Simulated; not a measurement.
Relaxation of C13H24S3Ti (relaxed from a model of TiCp*(SMe)3, whose bonding it doesn't keep) with RKS r2SCAN-D4/def2-SVP.

```sh
$ dft run in.yaml --threads 2 --pin off --events-out ev --progress --plain --max-ram 32768MiB --backend cuda --devices 0, --max-vram 18GiB
```

```yaml
crystal:
  periodic: [false, false, false]
  atoms:
    - {symbol: Ti, position_ang: [-0.230560, -0.087810, -0.590680]}
    - {symbol: C, position_ang: [1.994190, 1.780760, 1.241980]}
    - {symbol: C, position_ang: [0.867080, 0.791060, 1.224340]}
    - {symbol: C, position_ang: [-0.519440, 1.066880, 1.373870]}
    - {symbol: C, position_ang: [-1.147120, 2.413080, 1.580690]}
    - {symbol: C, position_ang: [-1.201370, -0.182440, 1.457380]}
    - {symbol: C, position_ang: [-2.672900, -0.387460, 1.651660]}
    - {symbol: C, position_ang: [-0.237440, -1.226380, 1.388950]}
    - {symbol: C, position_ang: [-0.546690, -2.675390, 1.623710]}
    - {symbol: C, position_ang: [1.041690, -0.623180, 1.226690]}
    - {symbol: C, position_ang: [2.379420, -1.301730, 1.169160]}
    - {symbol: H, position_ang: [2.397970, 1.863520, 2.254480]}
    - {symbol: H, position_ang: [1.660680, 2.770220, 0.931160]}
    - {symbol: H, position_ang: [2.802470, 1.459230, 0.583510]}
    - {symbol: H, position_ang: [-2.064990, 2.511520, 0.999250]}
    - {symbol: H, position_ang: [-0.469690, 3.212310, 1.284610]}
    - {symbol: H, position_ang: [-1.394380, 2.546940, 2.636170]}
    - {symbol: H, position_ang: [-3.030040, -1.203530, 1.018380]}
    - {symbol: H, position_ang: [-2.888610, -0.644260, 2.691530]}
    - {symbol: H, position_ang: [-3.224840, 0.516280, 1.396520]}
    - {symbol: H, position_ang: [-1.327170, -3.026510, 0.944990]}
    - {symbol: H, position_ang: [-0.903760, -2.811840, 2.646830]}
    - {symbol: H, position_ang: [0.334170, -3.300220, 1.485450]}
    - {symbol: H, position_ang: [2.281330, -2.382560, 1.259040]}
    - {symbol: H, position_ang: [3.011390, -0.950550, 1.987110]}
    - {symbol: H, position_ang: [2.890960, -1.074940, 0.227540]}
    - {symbol: S, position_ang: [1.542620, 0.440010, -1.977300]}
    - {symbol: C, position_ang: [1.420900, 2.251030, -2.153380]}
    - {symbol: H, position_ang: [1.331470, 2.481590, -3.213900]}
    - {symbol: H, position_ang: [2.332010, 2.699350, -1.761480]}
    - {symbol: H, position_ang: [0.544420, 2.613170, -1.612030]}
    - {symbol: S, position_ang: [-1.855670, 1.299210, -1.444460]}
    - {symbol: C, position_ang: [-1.882730, 0.771890, -3.184450]}
    - {symbol: H, position_ang: [-0.860080, 0.630030, -3.541540]}
    - {symbol: H, position_ang: [-2.379550, 1.552810, -3.757450]}
    - {symbol: H, position_ang: [-2.440010, -0.162330, -3.256530]}
    - {symbol: S, position_ang: [-0.976810, -2.014950, -1.611050]}
    - {symbol: C, position_ang: [0.625570, -2.786730, -1.987960]}
    - {symbol: H, position_ang: [1.161280, -2.172110, -2.713400]}
    - {symbol: H, position_ang: [0.425890, -3.770690, -2.408190]}
    - {symbol: H, position_ang: [1.208320, -2.885260, -1.071180]}
basis:
  gaussian: {orbitals: def2-SVP}
hamiltonian: {xc: r2scan, dispersion: d4}
scf: {lower_state_search: "off"}
output: {orbitals: {seedname: orbitals}}
relax: {f_tol: 0.03, max_steps: 70}
```

Run time 2.4 min (2 threads of AMD EPYC 7R13 on a shared host and a share (18 GiB) of an NVIDIA H100 80GB HBM3), peak host memory 1.1 GiB.

Positions (Å) and forces (eV/Å) at steps 1, 2, 3, 4, 5, 6 of 20:

```xyz
41
step=1 energy=-69465.4222 eV
Ti   -0.231   -0.088   -0.591   -0.148   -0.295   -1.878
C     1.994    1.781    1.242   -0.436   -0.382   -0.168
C     0.867    0.791    1.224    0.444    0.329    0.464
C    -0.519    1.067    1.374   -0.105    0.406    0.429
C    -1.147    2.413    1.581    0.166   -0.494   -0.242
C    -1.201   -0.182    1.457   -0.432   -0.038    0.463
C    -2.673   -0.387    1.652    0.501    0.059   -0.223
C    -0.237   -1.226    1.389   -0.151   -0.492    0.524
C    -0.547   -2.675    1.624    0.004    0.478   -0.180
C     1.042   -0.623    1.227    0.397   -0.020    0.544
C     2.379   -1.302    1.169   -0.504    0.189   -0.234
H     2.398    1.864    2.254    0.141    0.066    0.345
H     1.661    2.770    0.931   -0.031    0.326   -0.112
H     2.802    1.459    0.584    0.244   -0.045   -0.228
H    -2.065    2.512    0.999   -0.296    0.118   -0.133
H    -0.470    3.212    1.285    0.171    0.297   -0.106
H    -1.394    2.547    2.636   -0.086    0.079    0.350
H    -3.030   -1.204    1.018   -0.183   -0.188   -0.129
H    -2.889   -0.644    2.692   -0.106   -0.107    0.366
H    -3.225    0.516    1.397   -0.232    0.218   -0.084
H    -1.327   -3.027    0.945   -0.158   -0.138   -0.173
H    -0.904   -2.812    2.647   -0.062   -0.072    0.381
H     0.334   -3.300    1.485    0.257   -0.248   -0.067
H     2.281   -2.383    1.259    0.003   -0.347    0.013
H     3.011   -0.951    1.987    0.232    0.108    0.263
H     2.891   -1.075    0.228    0.183    0.041   -0.189
S     1.543    0.440   -1.977    0.292   -0.143   -0.172
C     1.421    2.251   -2.153    0.102   -0.203    0.212
H     1.331    2.482   -3.214   -0.068    0.146   -0.341
H     2.332    2.699   -1.761    0.275    0.269    0.106
H     0.544    2.613   -1.612   -0.091    0.216   -0.007
S    -1.856    1.299   -1.444   -0.287    0.168    0.547
C    -1.883    0.772   -3.184    0.087    0.150    0.191
H    -0.860    0.630   -3.542    0.169   -0.121   -0.168
H    -2.380    1.553   -3.757   -0.190    0.293   -0.236
H    -2.440   -0.162   -3.257   -0.076   -0.286   -0.120
S    -0.977   -2.015   -1.611   -0.429   -0.058    0.005
C     0.626   -2.787   -1.988   -0.212    0.165    0.106
H     1.161   -2.172   -2.713    0.251    0.101   -0.200
H     0.426   -3.771   -2.408    0.025   -0.383   -0.093
H     1.208   -2.885   -1.071    0.340   -0.161    0.170
41
step=2 energy=-69465.6652 eV
Ti   -0.235   -0.132   -0.644   -0.087    0.097   -0.322
C     1.969    1.790    1.205   -0.182   -0.176    0.054
C     0.850    0.792    1.248    0.197    0.253    0.001
C    -0.542    1.060    1.386   -0.076    0.274    0.058
C    -1.182    2.407    1.549    0.098   -0.217   -0.001
C    -1.220   -0.196    1.481   -0.260   -0.105    0.058
C    -2.692   -0.409    1.655    0.205    0.037   -0.009
C    -0.247   -1.237    1.435   -0.135   -0.237    0.078
C    -0.541   -2.690    1.655    0.017    0.209   -0.023
C     1.031   -0.623    1.270    0.246   -0.059   -0.057
C     2.367   -1.298    1.164   -0.215    0.066    0.016
H     2.397    1.911    2.214    0.055    0.051    0.058
H     1.628    2.776    0.868   -0.016    0.075   -0.034
H     2.772    1.455    0.535    0.053   -0.017   -0.058
H    -2.113    2.493    0.975   -0.073    0.033    0.003
H    -0.511    3.212    1.225    0.032    0.072   -0.046
H    -1.422    2.574    2.611   -0.025    0.051    0.093
H    -3.048   -1.237    1.027   -0.051   -0.053   -0.033
H    -2.922   -0.659    2.702   -0.060   -0.033    0.107
H    -3.258    0.490    1.383   -0.072    0.044   -0.018
H    -1.332   -3.046    0.982   -0.049   -0.039   -0.024
H    -0.873   -2.847    2.692   -0.001   -0.050    0.102
H     0.346   -3.312    1.488    0.056   -0.071   -0.024
H     2.277   -2.389    1.233    0.008   -0.089    0.002
H     3.021   -0.962    1.981    0.101   -0.001    0.067
H     2.870   -1.050    0.216    0.038    0.029   -0.039
S     1.583    0.487   -1.991   -0.032   -0.035   -0.029
C     1.553    2.312   -2.174   -0.115   -0.136    0.067
H     1.462    2.543   -3.242    0.011    0.042   -0.100
H     2.484    2.744   -1.790    0.090    0.039    0.047
H     0.690    2.738   -1.645   -0.012    0.032    0.013
S    -1.956    1.260   -1.341    0.274   -0.168    0.029
C    -1.941    0.855   -3.128   -0.094   -0.071    0.057
H    -0.912    0.740   -3.493    0.045    0.012   -0.022
H    -2.445    1.667   -3.667   -0.040    0.064   -0.027
H    -2.476   -0.094   -3.286    0.008    0.035   -0.040
S    -0.971   -2.106   -1.615   -0.104    0.124   -0.005
C     0.644   -2.880   -1.980    0.016    0.079    0.004
H     1.184   -2.286   -2.730    0.069   -0.002   -0.048
H     0.453   -3.884   -2.377    0.004   -0.114   -0.023
H     1.261   -2.971   -1.076    0.075   -0.047    0.065
41
step=3 energy=-69465.6942 eV
Ti   -0.221   -0.142   -0.668   -0.025    0.005   -0.080
C     1.959    1.795    1.193   -0.059   -0.051    0.036
C     0.845    0.797    1.243    0.058    0.083   -0.024
C    -0.550    1.062    1.386   -0.055    0.112    0.009
C    -1.185    2.406    1.569    0.032   -0.061   -0.035
C    -1.227   -0.197    1.483   -0.107   -0.053    0.010
C    -2.697   -0.413    1.674    0.072    0.021   -0.012
C    -0.251   -1.238    1.438   -0.065   -0.064    0.003
C    -0.539   -2.689    1.672    0.015    0.059   -0.039
C     1.028   -0.621    1.268    0.108   -0.020   -0.039
C     2.361   -1.299    1.166   -0.056    0.020    0.019
H     2.395    1.933    2.200    0.007    0.016   -0.026
H     1.616    2.781    0.846    0.002   -0.003   -0.002
H     2.762    1.459    0.520    0.004    0.001    0.005
H    -2.142    2.492    1.032    0.018   -0.009    0.021
H    -0.530    3.215    1.213   -0.029   -0.008   -0.005
H    -1.387    2.583    2.641    0.015    0.009   -0.025
H    -3.061   -1.246    1.054   -0.004   -0.002    0.008
H    -2.921   -0.661    2.727   -0.011    0.003   -0.002
H    -3.273    0.482    1.403   -0.009   -0.006    0.004
H    -1.354   -3.050    1.026    0.006    0.002    0.025
H    -0.833   -2.849    2.725    0.022   -0.011   -0.025
H     0.343   -3.316    1.473   -0.028   -0.003   -0.006
H     2.269   -2.393    1.221    0.008    0.010   -0.007
H     3.017   -0.977    1.993    0.011   -0.021    0.001
H     2.874   -1.040    0.225    0.005    0.000    0.013
S     1.591    0.466   -2.028   -0.096    0.018    0.005
C     1.560    2.296   -2.169    0.013    0.009   -0.002
H     1.526    2.557   -3.239    0.023   -0.015    0.060
H     2.473    2.723   -1.726   -0.056   -0.018   -0.027
H     0.670    2.712   -1.675    0.043   -0.018   -0.018
S    -1.928    1.244   -1.368    0.067   -0.066   -0.023
C    -1.973    0.908   -3.173    0.026   -0.023    0.037
H    -0.954    0.811   -3.578   -0.019    0.026    0.032
H    -2.495    1.746   -3.663    0.021   -0.054    0.051
H    -2.511   -0.035   -3.361    0.008    0.058    0.025
S    -0.942   -2.112   -1.653    0.016    0.073    0.004
C     0.676   -2.914   -1.969    0.054   -0.010    0.000
H     1.245   -2.349   -2.725   -0.021   -0.015    0.023
H     0.482   -3.929   -2.346   -0.003    0.004    0.007
H     1.281   -2.999   -1.051   -0.012    0.004   -0.001
41
step=4 energy=-69465.7043 eV
Ti   -0.222   -0.144   -0.676    0.006   -0.003    0.059
C     1.952    1.799    1.182    0.000    0.011    0.008
C     0.841    0.800    1.236   -0.020   -0.026   -0.012
C    -0.555    1.063    1.380   -0.003   -0.008    0.023
C    -1.191    2.406    1.557   -0.005    0.034    0.012
C    -1.232   -0.198    1.484    0.005   -0.024   -0.026
C    -2.699   -0.415    1.685    0.000    0.005   -0.013
C    -0.255   -1.238    1.429   -0.019    0.029   -0.003
C    -0.540   -2.690    1.650    0.007   -0.027    0.009
C     1.026   -0.618    1.260    0.010    0.015   -0.031
C     2.358   -1.297    1.161    0.017    0.002    0.004
H     2.390    1.947    2.186   -0.011   -0.001   -0.032
H     1.607    2.782    0.827    0.005   -0.019    0.008
H     2.756    1.460    0.510   -0.008    0.005    0.021
H    -2.165    2.479    1.045    0.051   -0.011    0.037
H    -0.551    3.213    1.167   -0.046   -0.037    0.007
H    -1.364    2.603    2.632    0.020    0.000   -0.058
H    -3.067   -1.252    1.071    0.008    0.013    0.015
H    -2.918   -0.659    2.741    0.009    0.011   -0.028
H    -3.281    0.477    1.414    0.010   -0.018    0.007
H    -1.377   -3.040    1.026    0.032    0.019    0.041
H    -0.800   -2.868    2.711    0.026   -0.003   -0.060
H     0.333   -3.319    1.414   -0.056    0.026    0.001
H     2.264   -2.393    1.198    0.005    0.033   -0.006
H     3.011   -0.992    1.998   -0.025   -0.019   -0.014
H     2.880   -1.025    0.228   -0.008   -0.009    0.024
S     1.574    0.459   -2.051   -0.053    0.047   -0.009
C     1.567    2.290   -2.168    0.068    0.055   -0.034
H     1.589    2.567   -3.236    0.016   -0.040    0.120
H     2.461    2.705   -1.675   -0.104   -0.032   -0.057
H     0.657    2.709   -1.711    0.051   -0.024   -0.022
S    -1.924    1.247   -1.343    0.010   -0.039   -0.084
C    -1.966    0.923   -3.149    0.003    0.033   -0.001
H    -0.946    0.862   -3.559   -0.051    0.014    0.032
H    -2.516    1.753   -3.625    0.035   -0.066    0.033
H    -2.481   -0.030   -3.344    0.012    0.043    0.012
S    -0.935   -2.109   -1.668    0.038    0.005   -0.013
C     0.685   -2.927   -1.948    0.034   -0.034    0.001
H     1.269   -2.379   -2.706   -0.037   -0.014    0.038
H     0.490   -3.948   -2.310   -0.002    0.037    0.014
H     1.277   -3.002   -1.020   -0.031    0.019   -0.024
41
step=5 energy=-69465.7117 eV
Ti   -0.228   -0.145   -0.679    0.038   -0.017    0.056
C     1.943    1.803    1.174    0.026    0.036   -0.015
C     0.837    0.801    1.229   -0.047   -0.059    0.016
C    -0.559    1.061    1.382    0.018   -0.057    0.002
C    -1.195    2.401    1.559   -0.031    0.095    0.013
C    -1.234   -0.203    1.483    0.052    0.017   -0.036
C    -2.698   -0.421    1.687   -0.040   -0.011    0.003
C    -0.255   -1.240    1.421    0.034    0.042   -0.013
C    -0.536   -2.693    1.631    0.002   -0.090    0.029
C     1.025   -0.618    1.248   -0.052    0.015    0.026
C     2.357   -1.295    1.153    0.053   -0.009   -0.015
H     2.380    1.958    2.178   -0.011   -0.007   -0.006
H     1.596    2.782    0.815    0.001   -0.011    0.005
H     2.751    1.464    0.507   -0.006    0.002    0.016
H    -2.190    2.456    1.088    0.069   -0.007    0.039
H    -0.579    3.205    1.125   -0.054   -0.056    0.021
H    -1.323    2.620    2.637    0.019   -0.007   -0.074
H    -3.067   -1.262    1.077    0.009    0.011    0.007
H    -2.916   -0.661    2.744    0.007    0.008   -0.017
H    -3.284    0.468    1.414    0.011   -0.011    0.001
H    -1.403   -3.030    1.041    0.053    0.024    0.050
H    -0.747   -2.890    2.700    0.025    0.007   -0.080
H     0.321   -3.325    1.344   -0.076    0.046    0.012
H     2.262   -2.390    1.167    0.004    0.026   -0.005
H     3.000   -1.009    2.006   -0.034   -0.010   -0.014
H     2.893   -1.006    0.233   -0.015   -0.010    0.024
S     1.551    0.460   -2.068   -0.010    0.055   -0.033
C     1.586    2.291   -2.175    0.071    0.079   -0.054
H     1.686    2.570   -3.240   -0.006   -0.060    0.176
H     2.455    2.689   -1.623   -0.131   -0.037   -0.076
H     0.655    2.723   -1.777    0.079   -0.029   -0.031
S    -1.927    1.243   -1.338   -0.048    0.034   -0.033
C    -1.974    0.942   -3.145    0.021    0.039   -0.011
H    -0.954    0.921   -3.561   -0.059   -0.003    0.019
H    -2.553    1.759   -3.604    0.024   -0.043    0.011
H    -2.460   -0.023   -3.348    0.012    0.012   -0.008
S    -0.936   -2.104   -1.677    0.037   -0.033   -0.018
C     0.686   -2.937   -1.910   -0.006   -0.021    0.011
H     1.281   -2.410   -2.673   -0.020   -0.010    0.029
H     0.492   -3.967   -2.250    0.000    0.035    0.013
H     1.261   -2.988   -0.972   -0.022    0.014   -0.038
41
step=6 energy=-69465.7169 eV
Ti   -0.232   -0.142   -0.682    0.024   -0.020    0.034
C     1.940    1.804    1.176    0.018    0.023   -0.018
C     0.835    0.799    1.226   -0.018   -0.032    0.007
C    -0.560    1.057    1.380    0.006   -0.040    0.003
C    -1.195    2.399    1.556   -0.030    0.094    0.015
C    -1.233   -0.206    1.480    0.027    0.018   -0.024
C    -2.697   -0.426    1.683   -0.028   -0.010    0.004
C    -0.253   -1.242    1.415    0.023    0.020   -0.002
C    -0.530   -2.696    1.624   -0.001   -0.092    0.011
C     1.026   -0.619    1.242   -0.034    0.008    0.025
C     2.359   -1.294    1.148    0.046   -0.008   -0.008
H     2.368    1.964    2.183   -0.006   -0.005    0.006
H     1.592    2.781    0.811   -0.002   -0.002    0.003
H     2.754    1.466    0.518    0.000    0.001    0.007
H    -2.207    2.439    1.121    0.069   -0.002    0.036
H    -0.601    3.197    1.084   -0.051   -0.057    0.026
H    -1.284    2.637    2.633    0.013   -0.010   -0.073
H    -3.063   -1.270    1.077    0.004    0.005   -0.001
H    -2.916   -0.661    2.740    0.004    0.003   -0.003
H    -3.284    0.460    1.405    0.004   -0.002   -0.004
H    -1.425   -3.023    1.070    0.061    0.022    0.048
H    -0.696   -2.903    2.700    0.020    0.014   -0.083
H     0.310   -3.329    1.294   -0.075    0.047    0.018
H     2.264   -2.389    1.141    0.003    0.016   -0.002
H     2.990   -1.024    2.014   -0.021   -0.008   -0.012
H     2.904   -0.989    0.239   -0.015   -0.007    0.020
S     1.534    0.463   -2.085    0.000    0.037   -0.015
C     1.596    2.293   -2.178    0.052    0.096   -0.062
H     1.767    2.573   -3.234   -0.024   -0.055    0.188
H     2.430    2.683   -1.570   -0.131   -0.036   -0.085
H     0.642    2.730   -1.837    0.110   -0.033   -0.035
S    -1.933    1.248   -1.336   -0.028    0.028   -0.005
C    -1.978    0.956   -3.142    0.009    0.021   -0.025
H    -0.960    0.968   -3.562   -0.045   -0.007    0.011
H    -2.584    1.756   -3.594    0.015   -0.025    0.004
H    -2.436   -0.023   -3.349    0.015    0.013   -0.010
S    -0.939   -2.100   -1.685    0.027   -0.034    0.000
C     0.680   -2.945   -1.891   -0.026   -0.007    0.005
H     1.276   -2.440   -2.666   -0.006   -0.007    0.019
H     0.483   -3.982   -2.201    0.004    0.026    0.011
H     1.253   -2.969   -0.950   -0.008    0.007   -0.034
```
